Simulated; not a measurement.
Values are calculated unless marked as measured or tabulated.
Q: These are the eigenvalues of the occupied orbitals of an atom or ion with whole-number occupations (Ry). Code: a radial shooting solver on a logarithmic mesh with Libxc functionals. Model: Dirac Kohn-Sham, B86b exchange with PBE correlation, spin-unpolarised, spherical densities, finite nucleus; Fermi nuclear charge, rms radius of each element as measured or else 0.836 A^(1/3) + 0.57 fm.

1s1/2: -7316.053
2s1/2: -1401.365
2p1/2: -1352.327
2p3/2: -1150.077
3s1/2: -407.5591
3p1/2: -385.2547
3p3/2: -339.2071
3d3/2: -302.8915
3d5/2: -293.2394
4s1/2: -156.0900
4p1/2: -146.1798
4p3/2: -133.4297
4d3/2: -117.3941
4d5/2: -114.8774
4f5/2: -94.49781
4f7/2: -93.80981

Which element is it, and in what charge state? The configuration may be excited. Open shells, if any, are shared by 2j + 1.

A: Z = 86, radon, charge +33: Rn33+ in [Kr] 4d10 4f7. The list shows which subshells hold electrons but not how many an open one holds; the 1s level, -3658 hartree, gives Z - s = 85.5 by -(Z - s)^2/2, which with screening and relativity narrows Z to a few neighbours, and the depths of the outer levels then fix element, charge and occupations together.

Timing: the calculation behind this took 0.17 s (wall time) on one thread (processor not recorded).
